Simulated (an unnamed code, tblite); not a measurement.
Cost and result up the ladder for Pt(S2CMe)2 (C₄H₆PtS₄) (15 atoms). Charge 0, multiplicity 1. Geometry: PBE0-D4/def2-SVP.

```xyz
15

Pt   -0.018   -0.013    0.054
S     2.081    0.629    0.926
C     1.447    2.189    1.057
C     2.233    3.355    1.535
S    -0.159    2.294    0.544
H     1.578    4.105    2.000
H     3.009    3.039    2.246
H     2.735    3.831    0.675
S    -2.117   -0.653   -0.822
C    -1.473   -2.207   -0.981
C    -2.220   -3.347   -1.572
S     0.123   -2.318   -0.441
H    -1.851   -4.304   -1.177
H    -3.298   -3.250   -1.379
H    -2.071   -3.350   -2.665
```

The unnamed code on 4 threads of Intel Xeon Platinum 8175M on a shared host; xTB runs through tblite. Times are rough, summed over both states, and most runs start from the orbitals of an earlier one. PBE0-D4/def2-TZVP serves as the yardstick here, not as an exact answer. The other state is a doublet.

In the def2 sets Pt takes a core potential; there is no spin–orbit coupling. The xTB rows come from tblite.

Raw xTB energies of ions are shifted by several eV.

| level | functions | vertical IE (eV) | difference from PBE0-D4/def2-TZVP (eV) |
| --- | --- | --- | --- |
| PBE0-D4/def2-TZVP | 348 | 7.73 | 0.00 |
| GFN1-xTB | 73 | 13.16 | 5.42 |
| PBE-D4/def2-TZVP | 348 | 7.43 | -0.31 |
| GFN2-xTB | 67 | 12.29 | 4.56 |
| r2SCAN-D4/def2-TZVP (with forces) | 348 | 7.53 | -0.21 |

(1) Estimate how long each takes.

## Answers

(1) PBE-D4/def2-TZVP 18 s; r2SCAN-D4/def2-TZVP (with forces) 38 s; PBE0-D4/def2-TZVP 49 s. On shared hardware such times vary by a factor of up to 3.
